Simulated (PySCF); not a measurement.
PySCF input (BP86/def2-TZVPD):

```python
from pyscf import gto, scf, dft

mol = gto.M(
    atom='''
    H    -0.00000000   -0.00000000   -1.76984242
    B    -0.00000000   -0.00000000   -0.60173872
    O     0.00000000    0.00000000    0.59731700
    ''',
    basis='def2-tzvpd',
    charge=0,
    spin=0,
    verbose=4,
)

mf = dft.RKS(mol, xc='bp86').density_fit(auxbasis='def2-universal-jkfit')
mf.grids.level = 3
mf.conv_tol = 1e-9
mf.max_cycle = 100
mf.max_memory = 1500
mf.kernel()
if not mf.converged:
    mf = mf.newton()
    mf.kernel(mf.make_rdm1())
mf.analyze()
```

Output:

```
PySCF version 2.14.0

[INPUT] verbose = 4
[INPUT] num. atoms = 3
[INPUT] num. electrons = 14
[INPUT] charge = 0
[INPUT] spin (= nelec alpha-beta = 2S) = 0
[INPUT] symmetry False subgroup None
[INPUT] Mole.unit = angstrom
[INPUT] Symbol           X                Y                Z      unit          X                Y                Z       unit  Magmom
[INPUT]  1 H      0.000000000000   0.000000000000  -1.769842420000 AA    0.000000000000   0.000000000000  -3.344517457437 Bohr   0.0
[INPUT]  2 B      0.000000000000   0.000000000000  -0.601738720000 AA    0.000000000000   0.000000000000  -1.137121379346 Bohr   0.0
[INPUT]  3 O      0.000000000000   0.000000000000   0.597317000000 AA    0.000000000000   0.000000000000   1.128765539547 Bohr   0.0

nuclear repulsion = 21.7066395927448
number of shells = 32
number of NR pGTOs = 118
number of NR cGTOs = 86
basis = def2-tzvpd
ecp = {}

******** <class 'pyscf.df.df_jk.DFRKS'> ********
method = DFRKS
initial guess = minao
damping factor = 0
level_shift factor = 0
DIIS = <class 'pyscf.scf.diis.CDIIS'>
diis_start_cycle = 1
diis_space = 8
diis_damp = 0
SCF conv_tol = 1e-09
SCF conv_tol_grad = None
SCF max_cycles = 100
direct_scf = False
XC library pyscf.dft.libxc version 7.1.2
    S. Lehtola, C. Steigemann, M. J. T. Oliveira, and M. A. L. Marques,  SoftwareX 7, 1–5 (2018)
XC functionals = bp86
    A. D. Becke,  Phys. Rev. A 38, 3098 (1988)
    J. P. Perdew,  Phys. Rev. B 33, 8822 (1986)
    J. P. Perdew,  Phys. Rev. B 34, 7406–7406 (1986)
radial grids:
    Treutler-Ahlrichs [JCP 102, 346 (1995); DOI:10.1063/1.469408] (M4) radial grids

becke partition: Becke, JCP 88, 2547 (1988); DOI:10.1063/1.454033
pruning grids: <function nwchem_prune>
grids dens level: 3
symmetrized grids: False
atomic radii adjust function: <function treutler_atomic_radii_adjust>
small_rho_cutoff = 0
Set gradient conv threshold to 3.16228e-05
Initial guess from minao.
tot grids = 37936
init E= -100.773577009542
  HOMO = -0.455624942819208  LUMO = -0.0822353594335652  gap/eV = 10.16045
cycle= 1 E= -100.586008643854  delta_E= 0.188  |g|= 0.916  |ddm|= 1.49
  HOMO = -0.125943675631042  LUMO = -0.00334094011096752  gap/eV = 3.33619
cycle= 2 E= -98.6290245648654  delta_E= 1.96  |g|= 2.89  |ddm|= 1.71
  HOMO = -0.335823121497488  LUMO = -0.0252113956691743  gap/eV = 8.45218
cycle= 3 E= -100.737298523171  delta_E= -2.11  |g|= 0.18  |ddm|= 1.37
  HOMO = -0.340440535114063  LUMO = -0.0520914585326566  gap/eV = 7.84638
cycle= 4 E= -100.746087686794  delta_E= -0.00879  |g|= 0.0769  |ddm|= 0.185
  HOMO = -0.329273157487924  LUMO = -0.0419574833469325  gap/eV = 7.81826
cycle= 5 E= -100.747533468894  delta_E= -0.00145  |g|= 0.014  |ddm|= 0.0598
  HOMO = -0.331428592137617  LUMO = -0.0423211073605641  gap/eV = 7.86702
cycle= 6 E= -100.747582329115  delta_E= -4.89e-05  |g|= 0.00307  |ddm|= 0.00968
  HOMO = -0.331581482191339  LUMO = -0.0424150552257453  gap/eV = 7.86862
cycle= 7 E= -100.747584193925  delta_E= -1.86e-06  |g|= 0.000597  |ddm|= 0.00282
  HOMO = -0.331607848456391  LUMO = -0.0424030296849821  gap/eV = 7.86966
cycle= 8 E= -100.747584265321  delta_E= -7.14e-08  |g|= 0.000148  |ddm|= 0.000298
  HOMO = -0.331613136211859  LUMO = -0.0424006839277093  gap/eV = 7.86987
cycle= 9 E= -100.74758426946  delta_E= -4.14e-09  |g|= 2.6e-05  |ddm|= 5.99e-05
  HOMO = -0.331616118872423  LUMO = -0.0424017451166819  gap/eV = 7.86992
cycle= 10 E= -100.747584269591  delta_E= -1.31e-10  |g|= 9.49e-07  |ddm|= 1.57e-05
  HOMO = -0.331615884011018  LUMO = -0.0424017391131678  gap/eV = 7.86992
Extra cycle  E= -100.74758426959  delta_E= 1.53e-12  |g|= 3.05e-06  |ddm|= 1.97e-06
converged SCF energy = -100.74758426959
**** SCF Summaries ****
Total Energy =                        -100.747584269589538
Nuclear Repulsion Energy =              21.706639592744818
One-electron Energy =                 -180.116247725563738
Two-electron Energy =                   57.662023863229379
Two-electron Coulomb Energy =           70.658495376521969
DFT Exchange-Correlation Energy =      -12.996471513292587
HOMO-LUMO gap [eV] =                     7.869917739259603
**** MO energy ****
MO #1   energy= -18.7811542515446  occ= 2
MO #2   energy= -6.55494375370585  occ= 2
MO #3   energy= -0.913635291346065 occ= 2
MO #4   energy= -0.448440460616453 occ= 2
MO #5   energy= -0.37062466860128  occ= 2
MO #6   energy= -0.331615884011054 occ= 2
MO #7   energy= -0.331615884011018 occ= 2
MO #8   energy= -0.0424017391131678 occ= 0
MO #9   energy= -0.0424017391131479 occ= 0
MO #10  energy= -0.001184634135549 occ= 0
MO #11  energy= 0.0130006278132456 occ= 0
MO #12  energy= 0.0736638103765756 occ= 0
MO #13  energy= 0.0736638103765835 occ= 0
MO #14  energy= 0.0756310615700655 occ= 0
MO #15  energy= 0.124491023267845  occ= 0
MO #16  energy= 0.124491193992658  occ= 0
MO #17  energy= 0.138998542214147  occ= 0
MO #18  energy= 0.141509065046849  occ= 0
MO #19  energy= 0.141509065046863  occ= 0
MO #20  energy= 0.173646170064483  occ= 0
MO #21  energy= 0.197403828612192  occ= 0
MO #22  energy= 0.233626250290436  occ= 0
MO #23  energy= 0.233626250290458  occ= 0
MO #24  energy= 0.28579265343824   occ= 0
MO #25  energy= 0.29582731597453   occ= 0
MO #26  energy= 0.29582731597454   occ= 0
MO #27  energy= 0.395307726182721  occ= 0
MO #28  energy= 0.408055509530575  occ= 0
MO #29  energy= 0.40805557693859   occ= 0
MO #30  energy= 0.458099644602441  occ= 0
MO #31  energy= 0.494908298924695  occ= 0
MO #32  energy= 0.504583157943058  occ= 0
MO #33  energy= 0.504583157943079  occ= 0
MO #34  energy= 0.530259294566616  occ= 0
MO #35  energy= 0.530259346809282  occ= 0
MO #36  energy= 0.622683534494945  occ= 0
MO #37  energy= 0.622683534494964  occ= 0
MO #38  energy= 0.65894823969057   occ= 0
MO #39  energy= 0.793768792858871  occ= 0
MO #40  energy= 0.798578606178801  occ= 0
MO #41  energy= 0.798578606178823  occ= 0
MO #42  energy= 0.951725318889569  occ= 0
MO #43  energy= 1.01998339869447   occ= 0
MO #44  energy= 1.0199833986945    occ= 0
MO #45  energy= 1.03164973546833   occ= 0
MO #46  energy= 1.18595662047045   occ= 0
MO #47  energy= 1.33283516994378   occ= 0
MO #48  energy= 1.50440216875999   occ= 0
MO #49  energy= 1.50440237789791   occ= 0
MO #50  energy= 1.64319715045708   occ= 0
MO #51  energy= 1.64319715045711   occ= 0
MO #52  energy= 1.64818522499228   occ= 0
MO #53  energy= 1.64818522499228   occ= 0
MO #54  energy= 1.78206170303883   occ= 0
MO #55  energy= 1.78206170303885   occ= 0
MO #56  energy= 1.81287033253085   occ= 0
MO #57  energy= 1.83702221322481   occ= 0
MO #58  energy= 1.8370222612007    occ= 0
MO #59  energy= 1.99467317583807   occ= 0
MO #60  energy= 1.99467335352549   occ= 0
MO #61  energy= 2.12095725306355   occ= 0
MO #62  energy= 2.28607111066751   occ= 0
MO #63  energy= 2.28607111066754   occ= 0
MO #64  energy= 2.52444059901893   occ= 0
MO #65  energy= 2.60450574050524   occ= 0
MO #66  energy= 2.60450574050526   occ= 0
MO #67  energy= 3.10402050870451   occ= 0
MO #68  energy= 3.13307252577126   occ= 0
MO #69  energy= 3.13307252577133   occ= 0
MO #70  energy= 3.22897992000455   occ= 0
MO #71  energy= 3.47888053345539   occ= 0
MO #72  energy= 4.2691647898579    occ= 0
MO #73  energy= 5.03322553877099   occ= 0
MO #74  energy= 5.03322553877103   occ= 0
MO #75  energy= 5.2863444056536    occ= 0
MO #76  energy= 5.28634527851037   occ= 0
MO #77  energy= 5.67565279832026   occ= 0
MO #78  energy= 5.67565279832028   occ= 0
MO #79  energy= 6.09393682330111   occ= 0
MO #80  energy= 6.30157786398534   occ= 0
MO #81  energy= 6.30162009291917   occ= 0
MO #82  energy= 6.674458830739     occ= 0
MO #83  energy= 6.67445883073906   occ= 0
MO #84  energy= 7.07901362768077   occ= 0
MO #85  energy= 14.5856720501613   occ= 0
MO #86  energy= 43.5839625141186   occ= 0
 ** Mulliken pop on meta-lowdin orthogonal AOs  **
 ** Mulliken pop  **
pop of  0 H 1s            0.93011
pop of  0 H 2s            0.00610
pop of  0 H 3s            0.00197
pop of  0 H 2px           0.00025
pop of  0 H 2py           0.00025
pop of  0 H 2pz           0.00184
pop of  0 H 3px           0.00066
pop of  0 H 3py           0.00066
pop of  0 H 3pz           0.00030
pop of  1 B 1s            1.99963
pop of  1 B 2s            0.81657
pop of  1 B 3s            0.00773
pop of  1 B 4s            0.00017
pop of  1 B 5s            0.00045
pop of  1 B 6s            0.00003
pop of  1 B 2px           0.50345
pop of  1 B 2py           0.50345
pop of  1 B 2pz           0.84502
pop of  1 B 3px           0.00520
pop of  1 B 3py           0.00520
pop of  1 B 3pz           0.02077
pop of  1 B 4px           0.00006
pop of  1 B 4py           0.00006
pop of  1 B 4pz           0.00286
pop of  1 B 3dxy          0.00000
pop of  1 B 3dyz          0.00174
pop of  1 B 3dz^2         0.00117
pop of  1 B 3dxz          0.00174
pop of  1 B 3dx2-y2       0.00000
pop of  1 B 4dxy          0.00000
pop of  1 B 4dyz          0.00054
pop of  1 B 4dz^2         0.00046
pop of  1 B 4dxz          0.00054
pop of  1 B 4dx2-y2       0.00000
pop of  1 B 5dxy          0.00000
pop of  1 B 5dyz          0.00004
pop of  1 B 5dz^2         0.00020
pop of  1 B 5dxz          0.00004
pop of  1 B 5dx2-y2       0.00000
pop of  1 B 4f-3          0.00000
pop of  1 B 4f-2          0.00000
pop of  1 B 4f-1          0.00027
pop of  1 B 4f+0          0.00307
pop of  1 B 4f+1          0.00027
pop of  1 B 4f+2          0.00000
pop of  1 B 4f+3          0.00000
pop of  2 O 1s            1.99993
pop of  2 O 2s            1.62362
pop of  2 O 3s            0.00669
pop of  2 O 4s            0.00102
pop of  2 O 5s            0.00023
pop of  2 O 6s            0.00016
pop of  2 O 2px           1.48309
pop of  2 O 2py           1.48309
pop of  2 O 2pz           1.71297
pop of  2 O 3px           0.00085
pop of  2 O 3py           0.00085
pop of  2 O 3pz           0.00097
pop of  2 O 4px           0.00030
pop of  2 O 4py           0.00030
pop of  2 O 4pz           0.00064
pop of  2 O 5px           0.00023
pop of  2 O 5py           0.00023
pop of  2 O 5pz           0.00063
pop of  2 O 3dxy          0.00000
pop of  2 O 3dyz          0.00270
pop of  2 O 3dz^2         0.01151
pop of  2 O 3dxz          0.00270
pop of  2 O 3dx2-y2       0.00000
pop of  2 O 4dxy          0.00000
pop of  2 O 4dyz          0.00001
pop of  2 O 4dz^2         0.00217
pop of  2 O 4dxz          0.00001
pop of  2 O 4dx2-y2       0.00000
pop of  2 O 5dxy          0.00000
pop of  2 O 5dyz          0.00041
pop of  2 O 5dz^2         0.00009
pop of  2 O 5dxz          0.00041
pop of  2 O 5dx2-y2       0.00000
pop of  2 O 4f-3          0.00000
pop of  2 O 4f-2          0.00000
pop of  2 O 4f-1          0.00020
pop of  2 O 4f+0          0.00093
pop of  2 O 4f+1          0.00020
pop of  2 O 4f+2          0.00000
pop of  2 O 4f+3          0.00000
 ** Mulliken atomic charges  **
charge of    0H =      0.05785
charge of    1B =      0.27929
charge of    2O =     -0.33714
Dipole moment(X, Y, Z, Debye):  0.00000, -0.00000, -2.59242
```
